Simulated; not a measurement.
Results of a calculation; reference values are marked as such.
Valence configurations of Bk I (all share [Rn]). Code: a radial shooting solver on a logarithmic mesh with Libxc functionals. Model: Dirac Kohn-Sham, LDA (Slater exchange, Perdew-Wang correlation), spin-unpolarised, spherical densities, finite nucleus; open shells fill j = l - 1/2 first; Fermi nuclear charge, rms radius 5.82 fm (estimated from 0.836 A^(1/3) + 0.57 fm). Energies are relative to 5f9 7s2; eigenvalues in eV.

valence          E (eV)  e(5f5/2)  e(5f7/2)  e(6d3/2)  e(7p1/2)  e(7s1/2)
5f9 7s2           0.000    -4.238    -2.793         -         -    -4.133
5f9 6d0.5 7s1.5   1.396    -3.924    -2.482    -1.220         -    -4.035
5f9 7s1.5 7p0.5   1.370    -4.860    -3.414         -    -1.742    -4.519
5f9 7s1 7p1       2.778    -5.448    -4.000         -    -2.013    -4.871
5f8 7s2 7p1       3.741   -10.257    -8.706         -    -2.449    -5.779
5f11              6.796    -1.548    -0.257         -         -         -
5f9 6d1 7s1       2.812    -3.696    -2.256    -1.133         -    -3.979
5f8.5 7s2 7p0.5   1.257    -7.170    -5.672         -    -1.965    -4.980
5f9.5 7s1.5       1.060    -2.238    -0.846         -         -    -3.690

NIST lists [Rn] 5f9 7s2 as the ground configuration; this level of theory agrees among the configurations tried. The energies are those of spherical spin-averaged densities, not of single terms. No valid solution was reached for [Rn] 5f10 7s1.

Timing: 10 timed runs behind this (1 unconverged or failed) lasted 0.22 to 2 s of wall time each (median 0.24 s), on one thread (processor not recorded).
